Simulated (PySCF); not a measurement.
B(H)(Me)2(SH2) (C2H9BS), SMILES CBC.S (of its parts, which are bonded in the computed structure), neutral, multiplicity 1. Coordinates come from a PBE0-D3(BJ)/def2-SVP optimisation. The structure was generated by enumeration; whether it is a known compound was not checked.

Method: PBE0-D3(BJ)/def2-SVP (PySCF).

Harmonic wavenumbers (cm⁻¹): 154, 195, 210, 215, 232, 294, 311, 536, 549, 757, 761, 775, 882, 984, 1029, 1038, 1158, 1190, 1312, 1318, 1438, 1440, 1450, 1455, 2462, 2685, 2716, 3025, 3029, 3109, 3113, 3119, 3129. Rotational constants (GHz): 6.614, 3.771, 2.681; symmetry number 1.

Work out the zero-point energy and the ideal-gas rigid-rotor harmonic-oscillator thermochemistry at 298.15 K and 1 atm.

ZPE = ½ Σ hcν = ½ × 46071 cm⁻¹ = 65.86 kcal/mol. H − E(el) = 71.08 kcal/mol. Entropy in cal/(mol K): translation 38.90, rotation 25.98, vibration 15.97, total 80.85. G − E(el) = 46.97 kcal/mol. Cp = 27.61 cal/(mol K).
